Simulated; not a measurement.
Nudged elastic band run: Si₁₆F, charge -1

Input:

```yaml
crystal:
  lattice:
    - [0.0, 5.43, 5.43]
    - [5.43, 0.0, 5.43]
    - [5.43, 5.43, 0.0]
  atoms:
    - { symbol: Si, position: [0.00377236, 0.00341247, 0.00482773] }
    - { symbol: Si, position: [0.12891486, 0.12611547, 0.12991139] }
    - { symbol: Si, position: [0.00375944, 0.00344729, 0.50284793] }
    - { symbol: Si, position: [0.12867546, 0.12914758, 0.62853311] }
    - { symbol: Si, position: [0.00282535, 0.50437282, 0.00379091] }
    - { symbol: Si, position: [0.12889937, 0.63047938, 0.12986748] }
    - { symbol: Si, position: [0.00376518, 0.50543898, 0.50280208] }
    - { symbol: Si, position: [0.12889956, 0.63050541, 0.62554203] }
    - { symbol: Si, position: [0.50186014, 0.00344687, 0.00476001] }
    - { symbol: Si, position: [0.62745202, 0.12909796, 0.1298379] }
    - { symbol: Si, position: [0.5026299, 0.00449487, 0.5037927] }
    - { symbol: Si, position: [0.62741482, 0.12901911, 0.62842372] }
    - { symbol: Si, position: [0.50183921, 0.50541152, 0.00473445] }
    - { symbol: Si, position: [0.6245876, 0.63047735, 0.1298671] }
    - { symbol: Si, position: [0.50185757, 0.50535231, 0.50284283] }
    - { symbol: Si, position: [0.62743558, 0.63053493, 0.62840871] }
    - { symbol: F, position: [0.75298289, 0.25437558, 0.75381631] }
total_charge: -1
basis:
  ecutwfc: 420.0
kpoints:
  mp_grid: { grid: [2, 2, 2] }
hamiltonian:
  xc: pbe
  pseudopotentials: { kind: paw, paw: { folder: soft_1 } }
scf:
  occupations: { method: gaussian, width: 0.02 }
  lower_state_search: "off"
neb:
  images: 5
  f_tol: 0.05
  initial_path: idpp
  max_iterations: 42
  spring: 2.0
  final_atoms:
    - { symbol: Si, position: [-0.00331846, 0.01024119, -0.00366357] }
    - { symbol: Si, position: [0.12241003, 0.13505329, 0.1220987] }
    - { symbol: Si, position: [0.00017032, 0.00909762, 0.49515078] }
    - { symbol: Si, position: [0.12248451, 0.13495596, 0.6200376] }
    - { symbol: Si, position: [-0.0032259, 0.51137387, -0.00361887] }
    - { symbol: Si, position: [0.12136971, 0.63613005, 0.12097012] }
    - { symbol: Si, position: [-0.00310893, 0.51128096, 0.49488432] }
    - { symbol: Si, position: [0.12318783, 0.63611232, 0.6200686] }
    - { symbol: Si, position: [0.49545327, 0.00929771, -0.00026104] }
    - { symbol: Si, position: [0.62038033, 0.13504447, 0.12211323] }
    - { symbol: Si, position: [0.49554641, 0.0090532, 0.49517267] }
    - { symbol: Si, position: [0.62188961, 0.13469671, 0.62146647] }
    - { symbol: Si, position: [0.4952952, 0.5113734, -0.0035571] }
    - { symbol: Si, position: [0.62046545, 0.63631297, 0.12265301] }
    - { symbol: Si, position: [0.49589009, 0.51281555, 0.49535243] }
    - { symbol: Si, position: [0.62058404, 0.63606001, 0.62012458] }
    - { symbol: F, position: [0.87126947, 0.38655665, 0.87093639] }
  order_check: true
```

Command:

```bash
$ dft run input.yaml --threads 1 --pin off --max-ram 3072MiB --backend cpu --events-out ev --progress --plain --runs-dir out
```

Output, in part (warnings, iteration lines):

```
NEB end point (image 0): max|allowed force component| = 1.857e-3 eV/Å (the criterion of neb.relax_end_points is 1.000e-2)
NEB end point (image 6): max|allowed force component| = 1.640e-2 eV/Å (the criterion of neb.relax_end_points is 1.000e-2)
NEB iter   1: max|band force component| = 9.893e-1 eV/Å  barrier→ = 0.9529 eV  barrier← = 0.9527 eV  Δτ_max = 0.0622 Å  (79 SCF iters)
NEB iter   2: max|band force component| = 3.632e-1 eV/Å  barrier→ = 0.7801 eV  barrier← = 0.7799 eV  CI = image 3  Δτ_max = 0.0559 Å  (35 SCF iters)
NEB iter   3: max|band force component| = 2.086e-1 eV/Å  barrier→ = 0.7566 eV  barrier← = 0.7564 eV  CI = image 3  Δτ_max = 0.0679 Å  (35 SCF iters)
NEB iter   4: max|band force component| = 8.654e-2 eV/Å  barrier→ = 0.7437 eV  barrier← = 0.7435 eV  CI = image 3  Δτ_max = 0.0166 Å  (34 SCF iters)
NEB iter   5: max|band force component| = 3.001e-2 eV/Å  barrier→ = 0.7424 eV  barrier← = 0.7422 eV  CI = image 3  CI's point: of a kind that is not told: the force calls were inconclusive, a negative curvature could not be distinguished from the path's own, the only one lies far off the path, or fixed occupations may fill a level only in part  Δτ_max = 0.0000 Å  (244 SCF iters)
```

The forces met the threshold. By the program's own check the climbing image is of a kind that is not told: the force calls were inconclusive, a negative curvature could not be distinguished from the path's own, the only one lies far off the path, or fixed occupations may fill a level only in part (lowest curvatures found: -3.32 and 0.97 eV/Å²). Limits of this set-up: charged cell in a uniform background, uncorrected.

Final band:

```
image  path coordinate (Å)  energy (eV)
    0                 0.00         0.00
    1                 0.39         0.16
    2                 0.77         0.53
    3                 1.16         0.74
    4                 1.55         0.52
    5                 1.94         0.15
    6                 2.33         0.00
```

Run time: 7.2 min on 1 thread of Arm Neoverse V1 (shared host), peak memory 0.86 GiB.
